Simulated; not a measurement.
Reactions of CH6O2SSi, SMILES `CO[SiH](O)S`.

Program: an electronic-structure code. Geometries: PBE0-D4/def2-TZVP. ΔE: electronic, gas phase. CCSD(T)/CBS is the MP2 limit (def2-TZVPP, def2-QZVPP) plus CCSD(T) − MP2 in def2-TZVPP, frozen cores. This one scheme is used for every species. Functionals use def2-TZVPP. No spin–orbit coupling; open shells (•) take unrestricted orbitals. For Br outer-core shells are correlated without core-valence functions, which leaves a few kJ/mol of doubt a bond. Scalar relativity is left out up to krypton. Each species was taken in one conformer, which may not be the lowest.

| reaction | r2SCAN-D4 (kJ/mol) | HF/CBS(def2) (kJ/mol) |
| --- | --- | --- |
| `CO[SiH](O)S` + HBr → `CO[SiH](O)Br` + H₂S | -42 | -51 |
| `CO[SiH](O)S` + `O=C[SiH](O)O` → `CO[SiH](O)C=O` + `O[SiH](O)S` | 1 | -1 |
| `CO[SiH](O)S` + HCl → `O[SiH](S)Cl` + CH₃OH | 4 | 12 |
| `CO[SiH](O)S` + CH₃SH → `CS[SiH](O)S` + CH₃OH | 42 | 66 |
| `CO[SiH](O)S` → `OC[SiH](O)S` | 118 | 144 |
| `CO[SiH](O)S` + H₂O → `CO[SiH](O)O` + H₂S | -52 | -73 |
| `CO[SiH](O)S` → `[OH]`• + `CO[SiH]S`• | 538 | 427 |
| `CO[SiH](O)S` + `CCl` → `O[SiH](S)CCl` + CH₃OH | 112 | 133 |
| `CO[SiH](O)S` → CH₃OH + `O[Si]S` | 265 | 262 |
| `CO[SiH](O)S` + H–F → `O[SiH](F)S` + CH₃OH | -45 | -53 |

Task: Give the CCSD(T)/CBS values in the same order. (Estimate.)

Result: Computed: -44, 1, 7, 44, 120, -51, 570, 111, 255, -39 kJ/mol.

Largest T1 diagnostic: 0.015, for `O[Si]S`.

Wall times of runs on species here (2 to 12 atoms): PBE0-D4/def2-TZVPP single point (22 runs), 0.15 to 5.5 s each on 2 to 4 threads; CCSD(T)/def2-TZVPP single point (22 runs), 0.25 s to 5.5 min each on 2 to 4 threads, plus one NVIDIA H100 GPU for one of the runs. They ran on various AMD EPYC, Arm Neoverse and Intel Xeon processors (where recorded). Some hosts and some GPUs were shared, so the times are rough. The program was a development build.
